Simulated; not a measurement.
Program: an electronic-structure code.

input.yaml

```yaml
crystal:
  periodic: [false, false, false]
  atoms:
    - { symbol: Si, position_ang: [-0.323759, -0.30516, -0.118522] }
    - { symbol: O, position_ang: [-0.663868, -0.95208, 1.424177] }
    - { symbol: Si, position_ang: [-0.646691, 0.163551, 2.735253] }
    - { symbol: H, position_ang: [-1.778658, 1.089528, 2.686921] }
    - { symbol: H, position_ang: [-0.759513, -0.652579, 3.936611] }
    - { symbol: H, position_ang: [0.585729, 0.949086, 2.804158] }
    - { symbol: O, position_ang: [1.298103, 0.250417, -0.321141] }
    - { symbol: C, position_ang: [2.241433, -0.867402, -0.15619] }
    - { symbol: H, position_ang: [2.063939, -1.711737, -0.869713] }
    - { symbol: H, position_ang: [3.261011, -0.46508, -0.355452] }
    - { symbol: H, position_ang: [2.248188, -1.299201, 0.878102] }
    - { symbol: O, position_ang: [-1.144678, 1.183982, -0.447967] }
    - { symbol: C, position_ang: [-2.575322, 0.952601, -0.697114] }
    - { symbol: H, position_ang: [-3.124753, 0.518027, 0.178163] }
    - { symbol: H, position_ang: [-3.032854, 1.94553, -0.912451] }
    - { symbol: H, position_ang: [-2.777056, 0.293465, -1.579719] }
    - { symbol: O, position_ang: [-0.60613, -1.579086, -1.254528] }
    - { symbol: C, position_ang: [-1.570304, -2.568168, -0.744638] }
    - { symbol: H, position_ang: [-1.471651, -2.764181, 0.351993] }
    - { symbol: H, position_ang: [-2.633527, -2.270903, -0.93885] }
    - { symbol: H, position_ang: [-1.388836, -3.523911, -1.289695] }
basis:
  gaussian: { orbitals: STO-3G }
hamiltonian:
  xc: pbe
md:
  timestep: 3.0
  n_steps: 25
  ensemble: berendsen
  temperature: 1000.0
  initial_velocities: maxwell_boltzmann
  seed: 473294
  friction: 0.05
```

Launched with:

```bash
$ dft run input.yaml --threads 1 --pin off --max-ram 2048MiB --backend cpu --events-out ev --progress --plain --runs-dir out
```

Problem. Does this input run?

Solution. The input was rejected before any iteration.

```
Error: YAML parse error: error: line 32 column 13: unknown variant `berendsen`, expected one of nve, nve_milne, nvt_langevin, nvt_nose_hoover, npt_langevin
  --> <input>:32:13
   |
30 |   timestep: 3.0
31 |   n_steps: 25
32 |   ensemble: berendsen
   |             ^ unknown variant `berendsen`, expected one of nve, nve_milne, nvt_langevin, nvt_nose_hoover, npt_langevin
33 |   temperature: 1000.0
34 |   initial_velocities: maxwell_boltzmann
```

Cost: the PBE/STO-3G dynamics run behind this (21 atoms in its input) lasted 0.04 s of wall time on one thread of Arm Neoverse N1. The host was shared, and the program was a development build.
